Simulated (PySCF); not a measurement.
# A series of derivatives of N[SiH](P)CC[SiH3]

Parent skeleton `[NH2:1][SiH:2]([PH2:3])[CH2:4][CH2:5][SiH3:6]`; one hydrogen on atom 2 is replaced by X. Hydrogens on one atom are averaged.

PySCF 2.14.0 with density-fitted response routines calculation with shielding tensors at PBE0/pcSseg-1 (GIAO) and geometry: GFN2-xTB; gas phase, single conformer, one averaged value for each set of equivalent atoms, relativity neglected.

Scale: NH3 for ¹⁵N (σ = 267.73 ppm); TMS for ²⁹Si (σ = 349.16 ppm) and ¹³C (σ = 186.93 ppm) and ¹H (σ = 31.72 ppm); ³¹P (σ = 318.38 ppm) against H3PO4 (reference shieldings calculated alike).

Order these by the shift of H(C4), most shielded first.
A. X = CH3
B. X = ethynyl
C. X = C2H5

## Answers

C (0.47 ppm), A (0.60 ppm), B (1.10 ppm).

Experimental scales use liquid or dissolved standards, which lie at an offset from isolated NH3 (liquid NH3: subtract about 20 ppm) and H3PO4. Unscaled 15N shifts of sp2 nitrogen come out 20 to 40 ppm too high even then.

Timing: 7 timed runs behind this (PBE0/pcSseg-1 NMR shielding; inputs of 20 to 24 atoms) took 74 s to 1.8 min of wall time each (median 95 s), on one thread of Arm Neoverse N1. The hosts were shared with other jobs, which can slow a run.
